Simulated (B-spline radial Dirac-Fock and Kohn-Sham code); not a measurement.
Ionisation energies of protactinium ions, computed and tabulated

Method: multi-electron Dirac-Fock with separately optimised hole states, Breit and Lamb-shift corrections added in first order. Computed with a radial B-spline solver. Each value is the difference of the configuration-average energies of two neighbouring ions in their tabulated ground configurations. Correlation energy is missing from these numbers. NIST's values refer to the lowest levels; many for high charge states are themselves semi-empirical or theoretical. Where a p, d or f shell is open in either ion the computed value averages over both j values and all terms, while the table refers to the lowest levels; that difference holds spin-orbit splitting (largest in heavy or highly charged ions), term energies where several electrons share open shells, and correlation, and it can reach 10 % or more.

```
  ion      configuration  computed (eV)  NIST (eV)            kind  NIST − computed (eV)
Pa⁵³⁺           [Kr] 4d2         3082.8   3119 ± 5     theoretical                +36.15
Pa⁵⁴⁺           [Kr] 4d1         3158.1   3193 ± 5     theoretical                +34.95
Pa⁵⁵⁺  [Ar] 3d10 4s2 4p6         3583.0   3488 ± 5     theoretical                -95.04
Pa⁵⁶⁺  [Ar] 3d10 4s2 4p5         3657.8   3558 ± 5     theoretical                -99.83
Pa⁵⁷⁺  [Ar] 3d10 4s2 4p4         3733.1   3637 ± 6     theoretical                -96.09
Pa⁵⁸⁺  [Ar] 3d10 4s2 4p3         3808.8   3709 ± 6     theoretical                -99.83
Pa⁵⁹⁺  [Ar] 3d10 4s2 4p2         3885.0   4077 ± 7     theoretical               +191.96
Pa⁶⁰⁺  [Ar] 3d10 4s2 4p1         3961.7  4161 ± 10     theoretical               +199.27
Pa⁶¹⁺      [Ar] 3d10 4s2         4370.1  4370 ± 12     theoretical                 -0.13
Pa⁶²⁺      [Ar] 3d10 4s1         4453.6   4454 ± 5  semi-empirical                 +0.38
Pa⁶³⁺          [Ar] 3d10         7252.8  7181 ± 19     theoretical                -71.81
Pa⁶⁴⁺           [Ar] 3d9         7422.9  7341 ± 24     theoretical                -81.90
Pa⁶⁵⁺           [Ar] 3d8         7594.6  7510 ± 30     theoretical                -84.58
```

Q: Where in this range is the largest relative jump, and why?

A: From Pa⁶²⁺ (4453.6 eV) to Pa⁶³⁺ (7252.8 eV), a factor of 1.63. The configuration goes from [Ar] 3d10 4s1 to [Ar] 3d10, so the next electron comes out of a deeper subshell.
